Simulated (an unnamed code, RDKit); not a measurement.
Molecule: CH₂O as trans-hydroxymethylene (HCOH, a carbene isomer of formaldehyde), charge 0, multiplicity 1. SMILES: [H]/[C-]=[O+]/[H]

Atoms: C1, O2, H3, H4. Bonds: C1-O2, C1-H4, O2-H3.

Optimised bond lengths (Å) and angles (degrees) at several levels: MMFF94 with RDKit; HF/def2-TZVP with the unnamed code; B3LYP-D3(BJ)/def2-TZVP with the unnamed code.

| coordinate | MMFF94 | HF/def2-TZVP | B3LYP-D3(BJ)/def2-TZVP |
|---|---|---|---|
| C1-O2 | 1.407 | 1.290 | 1.309 |
| C1-H4 | 1.068 | 1.098 | 1.114 |
| O2-H3 | 0.988 | 0.946 | 0.971 |
| O2-C1-H4 | 179.0 | 103.9 | 102.4 |
| C1-O2-H3 | 112.2 | 110.1 | 109.0 |

MMFF94 was not parametrised for carbenes and is outside its domain here: it makes O2-C1-H4 almost linear, where HF and B3LYP-D3(BJ) give a strongly bent carbon.
